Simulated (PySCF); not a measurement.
C₄H₁₀Si₂, SMILES C[Si@H]1C=CC[SiH2]1. Heavy atoms are numbered as in [CH3:1][Si@H:2]1[CH:3]=[CH:4][CH2:5][SiH2:6]1. Hydrogens are named by the atom that carries them.

Coordinates come from a PBE0-D3(BJ)/def2-SVP optimisation. The structure was generated by enumeration; whether it is a known compound was not checked. The values are those of a single conformer.

Calculation: PySCF with CAM-B3LYP/def2-TZVP.

ESP charges are fitted to the potential on shells at 1.4 to 2.0 van der Waals radii. Atomic charges (e), one atom of each kind:

```tsv
atom	Löwdin	meta-Löwdin	Mulliken	IAO	ESP fit
C1 (CH3)	-0.46	-0.58	-0.47	-0.71	-0.72
Si2 (SiH)	___	0.55	0.26	0.67	0.64
C3 (CH)	___	-0.38	-0.25	-0.45	-0.44
C4 (CH)	___	-0.07	-0.13	-0.09	-0.07
C5 (CH2)	-0.38	-0.44	-0.32	-0.54	-0.05
Si6 (SiH2)	___	0.36	0.15	0.47	0.03
H on C1	0.13	0.12	0.13	0.15	0.19
H on Si2	___	-0.11	-0.05	-0.14	-0.17
H on C3	___	0.12	0.12	0.14	0.17
H on C4	0.14	0.11	0.12	0.14	0.09
H on C5	0.15	0.13	0.13	0.15	0.06
H on Si6	-0.03	-0.09	-0.04	-0.12	-0.06
```

Problem. Fill in the missing entries. (An estimate is asked for; the answer gives what the named calculation found.)

Solution. 
- Si2 (SiH), Löwdin: 0.22
- C3 (CH), Löwdin: -0.28
- C4 (CH), Löwdin: -0.19
- Si6 (SiH2), Löwdin: 0.24
- H on Si2, Löwdin: -0.03
- H on C3, Löwdin: 0.13

Computed Mayer and Wiberg (Löwdin basis) orders of the bonds:
| bond | Mayer | Wiberg |
|---|---|---|
| C1–Si2 | 0.96 | 1.21 |
| Si2–C3 | 0.95 | 1.08 |
| C3–C4 | 1.89 | 2.05 |
| C4–C5 | 0.96 | 1.26 |
| Si2–Si6 | 0.96 | 1.00 |
| C5–Si6 | 0.95 | 1.09 |
